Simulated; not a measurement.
Reactions of GeH10Si3 (`[SiH3][GeH]([SiH3])[SiH3]`).

Gas-phase electronic energies from the program, PBE0-D4/def2-TZVP geometries. CCSD(T)/CBS is the MP2 limit (def2-TZVPP, def2-QZVPP) plus CCSD(T) − MP2 in def2-TZVPP, frozen cores. This one scheme is used for every species. DFT in def2-TZVPP. B3LYP here is the variant with VWN-RPA as its local correlation; programs differ in this. For Ge, Mg, Se outer-core shells are correlated without core-valence functions, which leaves a few kJ/mol of doubt a bond. Scalar relativity is left out up to krypton. Each species was taken in one conformer, which may not be the lowest.

```
                                                                                  reaction  PBE-D4 (eV)  HF/CBS(def2) (eV)  ωB97M-V (eV)  B3LYP-D4 (eV)
 `[SiH3][GeH]([SiH3])[SiH3]` + `C[O][Zn][OH]` → `[SiH3][GeH2][SiH3]` + `C[O][Zn][O][SiH3]`        -0.56              -1.24         -0.83          -0.80
                             `[SiH3][GeH]([SiH3])[SiH3]` → `[SiH3][GeH2][SiH3]` + `[SiH2]`         2.84               2.42          2.66           2.70
                      `[SiH3][GeH]([SiH3])[SiH3]` + HCl → `[SiH3][GeH]([SiH3])[Cl]` + SiH₄        -0.37              -0.76         -0.50          -0.51
              `[SiH3][GeH]([SiH3])[SiH3]` + `N=CS` → `[SiH3]/N=C\S` + `[SiH3][GeH2][SiH3]`        -0.03              -0.26         -0.10          -0.15
 `[SiH3][GeH]([SiH3])[SiH3]` + `[OH][Mg][SH]` → `[SiH3][O][Mg][SH]` + `[SiH3][GeH2][SiH3]`        -0.74              -1.33         -0.96          -0.94
            `[SiH3][GeH]([SiH3])[SiH3]` + `NB(N)O` → `NB(N)O[SiH3]` + `[SiH3][GeH2][SiH3]`        -0.50              -1.01         -0.72          -0.72
                                  `[SiH3][GeH]([SiH3])[SiH3]` → `[SiH3][SiH2][GeH2][SiH3]`         0.15               0.20          0.21           0.19
          `[SiH3][GeH]([SiH3])[SiH3]` + `COB(O)S` → `[SiH3][GeH2][SiH3]` + `COB(S)O[SiH3]`        -0.39              -0.93         -0.61          -0.63
`[SiH3][GeH]([SiH3])[SiH3]` + `N[SiH2][SeH]` → `[SiH3]N[SiH2][SeH]` + `[SiH3][GeH2][SiH3]`        -0.11              -0.47         -0.29          -0.27
                                  `[SiH3][GeH]([SiH3])[SiH3]` → `[SiH3][SiH2][SiH2][GeH3]`         0.26               0.36          0.37           0.34
```

Question: Give the CCSD(T)/CBS values in the same order. (Best estimate.)

Answer: The calculation gave: -0.81, 2.75, -0.42, -0.08, -0.97, -0.68, 0.21, -0.59, -0.26, 0.36 eV.

Largest T1 diagnostic: 0.017, for `C[O][Zn][OH]`.

Wall times of runs on species here (2 to 14 atoms): PBE-D4/def2-TZVPP single point (20 runs), 0.25 to 4.9 s each on 2 to 8 threads, plus one NVIDIA H100 GPU for 2 of the runs; CCSD(T)/def2-QZVPP single point (5 runs), 0.95 to 25 s each on 2 threads, plus one NVIDIA H100 GPU for 2 of the runs; MP2/def2-QZVPP single point (13 runs), 3.8 to 57 s each on 2 to 8 threads, plus one NVIDIA H100 GPU for one of the runs; PBE0-D4/def2-TZVP vibrational analysis (16 runs), 0.9 s to 6.1 min each on 2 to 8 threads, plus one NVIDIA H100 GPU for one of the runs. They ran on various AMD EPYC, Arm Neoverse and Intel Xeon processors (where recorded). Some hosts and some GPUs were shared, and the program was a development build.
